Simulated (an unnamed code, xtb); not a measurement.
Two structures of C2FLiS

Structure a is a singlet given by its coordinates and structure b is a singlet given by its coordinates. Both are isolated molecules in the gas phase, relaxed with r2SCAN-D4/def2-SVP.

a (Å):

```yaml
atoms:
  - { symbol: C, position_ang: [0.0840, 0.0740, 0.0797] }
  - { symbol: C, position_ang: [-0.2870, 0.2921, 1.3137] }
  - { symbol: F, position_ang: [-0.8783, 0.3430, -1.0098] }
  - { symbol: Li, position_ang: [0.6900, -0.2657, -1.6981] }
  - { symbol: S, position_ang: [-0.4996, 0.4761, 2.8708] }
```

Close contacts (Å): C1–C2 1.31, C1–F3 1.48, C1–Li4 1.91, C2–S5 1.58, F3–Li4 1.82.

b (Å):

| atom | x (Å) | y (Å) | z (Å) |
| --- | --- | --- | --- |
| C | 0.4357 | 0.1260 | 0.2145 |
| C | -0.4107 | 0.5809 | 1.0313 |
| F | -0.6777 | 1.1972 | 2.1561 |
| Li | -1.2878 | -0.3736 | -0.7382 |
| S | 0.9931 | -0.6267 | -1.1542 |

Close contacts (Å): C1–C2 1.26, C1–Li4 2.03, C1–S5 1.66, C2–F3 1.31, C2–Li4 2.19, Li4–S5 2.33.

Estimate E(b) − E(a) at the level CCSD(T)/def2-TZVPP.

Calculated at CCSD(T)/def2-TZVPP: E(b) − E(a) = −12.5 kcal/mol, so structure b lies lower.

How the difference moves with the method:

```csv
level,geometry,E(b) − E(a) (kcal/mol),departure from the last row (kcal/mol),"job, with rough time for the two"
r2SCAN-D4/def2-SVP,r2SCAN-D4/def2-SVP,−10.7,+1.7,"optimisation, 64 s"
HF/def2-TZVPP,r2SCAN-D4/def2-SVP,−13.0,−0.5,part of the CCSD(T) run
MP2/def2-TZVPP,r2SCAN-D4/def2-SVP,−16.0,−3.5,part of the CCSD(T) run
CCSD(T)/def2-TZVPP,r2SCAN-D4/def2-SVP,−12.5,,"single point, 1.7 min"
```

The levels shown agree on the order. The largest departure from CCSD(T)/def2-TZVPP is that of MP2/def2-TZVPP, 3.5 kcal/mol. Levels run at GFN2-xTB geometries aren't shown.

With harmonic frequencies from r2SCAN-D4/def2-SVP (ideal gas, rigid rotor, one conformer each, 298.15 K, 1 atm): on the last row, ΔE + ΔZPE = −12.1, ΔH = −12.1, ΔG = −12.2 kcal/mol.

The T1 diagnostic of structure a is large, so the coupled-cluster value is less sure. The correlated steps freeze 8 core orbitals; the last core shell of Li is correlated, in a basis made for valence electrons. Run with the unnamed code; the last row on 1 thread of Arm Neoverse V1 on a shared host.

Timing: 12 timed runs behind this (inputs of 5 atoms), on one thread of Arm Neoverse V1. The machines were shared, so the times are rough. The unnamed code was a development build.
